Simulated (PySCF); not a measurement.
From one molecule to another.

First species: Lactonitrile, C₃H₅NO.
InChI=1S/C3H5NO/c1-3(5)2-4/h3,5H,1H3/t3-/m0/s1

Second species: C5H12Si3.
InChI=1S/C5H12Si3/c1-3-8(6-2)7-4-5-7/h1,7-8H,4-6H2,2H3/t8-/m0/s1

Levels: PBE0/pcSseg-1 for dipole moment, HOMO energy, LUMO energy and HOMO–LUMO gap; GFN2-xTB for rotational constant A and rotational constant C. Geometries: GFN2-xTB. All species are isolated and taken at one optimised geometry, non-relativistic unless stated. Electronic properties by PySCF.

The conformers computed, where there is a choice (atom-mapped SMILES and torsion angles):
- `[CH3:1][C@H:2]([OH:3])[C:4]#[N:5]`: H–O3–C2–C1 -61°
- `[CH:1]#[C:2][Si@@H:3]([SiH2:4][CH3:5])[SiH:6]1[CH2:7][CH2:8]1`: C2–Si3–Si4–C5 51°, C2–Si3–Si6–C7 -170°

```
             property   column X   column Y
        dipole moment     0.88 D     3.29 D
          HOMO energy   -6.84 eV   -8.90 eV
          LUMO energy   -0.73 eV    0.22 eV
        HOMO–LUMO gap    6.11 eV    9.12 eV
rotational constant A  1.279 GHz  8.556 GHz
rotational constant C  0.621 GHz  3.055 GHz
```

(1) Which column belongs to which species?

(2) How does each property change from the first species to the second?

Answers

(1) Column X is the second species and column Y the first. The first has 10 atoms and 38 electrons, the second 20 and 84.

(2) dipole moment -2.41 D; HOMO energy +2.06 eV; LUMO energy -0.95 eV; HOMO–LUMO gap -3.01 eV; rotational constant A -7.277 GHz; rotational constant C -2.434 GHz.

On the first: The dipole equals about 11.0 × 10⁻³⁰ C·m (1 D = 3.33564 × 10⁻³⁰ C·m).

On the second: The dipole matches unit charges of opposite sign 0.18 Å apart (1 e·Å = 4.8032 D).

Time and hardware: of two timed runs behind this (PBE0/pcSseg-1 NMR shielding; inputs of 10 to 20 atoms), the shorter took 5.9 s of wall time and the longer 74 s, on one thread of Arm Neoverse N1 (where recorded). Some hosts were shared with other jobs, which can slow a run.
